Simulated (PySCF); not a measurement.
Geometry (Å), atoms numbered from 1 in this order:
```xyz
16

Pt    0.194   -0.012   -0.703
C     1.684   -0.201    0.977
C     0.713   -1.201    1.297
C    -0.502   -0.529    1.556
C    -0.259    0.889    1.532
C     1.089    1.097    1.200
H     2.735   -0.382    0.755
H     0.868   -2.278    1.278
H    -1.451   -1.002    1.805
H    -0.999    1.664    1.729
H     1.594    2.056    1.100
H     1.167    0.053   -1.918
P    -1.348   -0.038   -2.261
H    -1.004    0.391   -3.567
H    -2.538    0.727   -2.098
H    -1.975   -1.268   -2.615
```

Geometry: PBE0-D3(BJ)/def2-SVP; GIAO shifts from PySCF 2.14.0 with density-fitted response routines, gas phase, scalar relativity only through the core potential, averaged over equivalent atoms.

At PBE0/pcSseg-1 (def2-TZVP on Pt) (194 basis functions, 2.5 min wall time (2.2 min CPU) on 1 thread of an Intel Xeon, shared host):
| atoms | δ (ppm) |
| --- | --- |
| C2/C3/C4/C5/C6 | 93.7 |
| H7/H8/H9/H10/H11 | 5.59 |
| H14/H15/H16 | 4.63 |
| H12 | -7.38 |
| P13 | -146.6 |

Chemical shifts δ = σref − σ; TMS for 13C (σref 184.41) and 1H (σref 31.27); 31P (σref 310.13) vs H3PO4, all at this level.

What do these become at B3LYP/pcSseg-1 (def2-TZVP on Pt)?

## Answers


```
           atoms  δ at B3LYP/pcSseg-1 (def2-TZVP on Pt)  change
  C2/C3/C4/C5/C6                                   93.9    +0.2
H7/H8/H9/H10/H11                                   5.52   -0.07
     H14/H15/H16                                   4.64   +0.01
             H12                                  -7.56   -0.18
             P13                                 -137.3    +9.3
```

δ = σ(ref) − σ, references computed at the same level: TMS for 13C (σ = 179.24 ppm) and 1H (σ = 31.38 ppm); 31P (σ = 297.42 ppm) against H3PO4.

The largest change is at P13 (phosphorus bonded to Pt, 3 H). Cost: 194 basis functions, 95 s wall time on 1 thread of an Intel Xeon, shared host.

Pt is described by an effective core potential, so it has no shielding of its own here; spin–orbit effects on the atoms bonded to it, which can be large, are absent, and the values of these neighbours are rough. The averaged C atoms aren't alike in the static structure (σ from 83 to 101 ppm); the average presumes fast exchange among these sites. Experimental scales use liquid or dissolved standards, which lie at an offset from isolated H3PO4.
